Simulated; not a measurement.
Which isomer of CHB2Si gives these data?

These gas-phase data were calculated for one isomer of CHB2Si at PBE0-D3(BJ)/pcseg-1 (harmonic, unscaled wavenumbers; equilibrium rotational constants with average atomic masses):

```
rotational constants            : 34.93, 5.542, 4.783 GHz
all wavenumbers above 1500 cm⁻¹ : 2785
```

Candidates:

(1) `[CH]1B2[Si]B12`, a doublet
(2) `B1=C2B[Si]12`, a doublet
(3) `B1B2[Si]=C12`, a doublet

**Question.** Assign the data to one candidate and say why. Where the bands don't settle it, estimate the moments of inertia from typical bond lengths.

**Answer.** Candidate (3). The band at 2786 cm⁻¹ lies where the B–H stretch is expected; (1) has no mode between 2350 and 2900 cm⁻¹. The rotational constants decide the rest: (2) would give 11.83, 10.42, 5.542 GHz.

The same quantities for all candidates:

```tsv
	rotational constants (GHz)	wavenumbers above 1500 cm⁻¹	E above the lowest, PBE0-D3(BJ)/pcseg-1 (kcal/mol)
(1)	31.37, 5.446, 4.641	3279	0.2
(2)	11.83, 10.42, 5.542	2808, 1553	0.0
(3)	34.93, 5.542, 4.783	2785	1.1
```

Harmonic stretches to hydrogen usually lie a few per cent above observed fundamentals. Open shells are spin-unrestricted. Programs: an electronic-structure code.

Timing: 6 timed runs behind this (inputs of 5 atoms) took 12 to 30 s of wall time each (median 16 s), on one thread of Intel Xeon 6975P-C (Granite Rapids). Launch command: `dft run input.yaml --threads 1 --pin off --max-ram 2610MiB --events-out events.jsonl --progress --plain --runs-dir runs`. The hosts were shared, and the program was a development build.
